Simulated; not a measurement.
Total energies of `COc1ccc(-c2ccc(C#Cc3ccc(C#Cc4ccc(C#Cc5ccc(C#Cc6ccc(C(F)=C(F)F)cc6)cc5)cc4)cc3)cc2)cc1` from the program at PBE-D4/def2-SVP, gas phase (1 Eh = 27.2114 eV = 2625.5 kJ/mol). The reference geometry is relaxed at r2SCAN-D4/def2-SVP.

| state | geometry | energy (Eh) |
| --- | --- | --- |
| charge 0 singlet | reference | -2177.69356 |
| charge 1 doublet | reference | -2177.47570 |
| charge -1 doublet | reference | -2177.76447 |
| free C atom (triplet) | – | -37.75124 |
| free O atom (triplet) | – | -74.91467 |
| free F atom (doublet) | – | -99.53976 |
| free H atom (doublet) | – | -0.49863 |

Single mean-field runs in def2-SVP are fitted with def2-universal-jkfit.

Work out the vertical ionisation energy to the doublet.

E(charge 1 doublet) − E(charge 0 singlet) = -2177.47570 − (-2177.69356) = 0.21786 Eh = 5.93 eV. For comparison, −ε of the highest occupied level is 4.85 eV at this level, 1.08 eV less.

Work out the vertical electron affinity, to the doublet.

E(charge 0 singlet) − E(charge -1 doublet) = -2177.69356 − (-2177.76447) = 0.07091 Eh = 1.93 eV. The basis lacks diffuse functions, which makes affinities too small.

Give the fundamental gap IE − EA, the Mulliken electronegativity (IE + EA)/2 and the hardness (IE − EA)/2.

From the values in Eh: IE − EA = 0.21786 − 0.07091 = 0.14695 Eh = 4.00 eV; (IE + EA)/2 = 3.93 eV; (IE − EA)/2 = 2.00 eV. The HOMO–LUMO gap of the same run is 1.86 eV, 2.14 eV smaller than the fundamental gap.

What is the binding energy per atom against free atoms?

Atoms: 47 × (-37.75124) + 1 × (-74.91467) + 3 × (-99.53976) + 27 × (-0.49863) = -2161.30524 Eh. Binding: -2161.30524 − (-2177.69356) = 16.38832 Eh = 445.95 eV, or 5.72 eV for each of 78 atoms (no zero-point energy, no counterpoise term).

Run times: 3 timed runs behind this (PBE-D4/def2-SVP single point; inputs of 78 atoms) took 12 to 18 s of wall time each, on one NVIDIA H100 GPU, with 5 threads of AMD EPYC 7R13. Launch command: `dft run in.yaml --threads 5 --pin off --events-out ev --progress --plain --max-ram 66560MiB --backend cuda --devices 0, --max-vram 37GiB`. The hosts and some GPUs were shared, and the program was a development build.
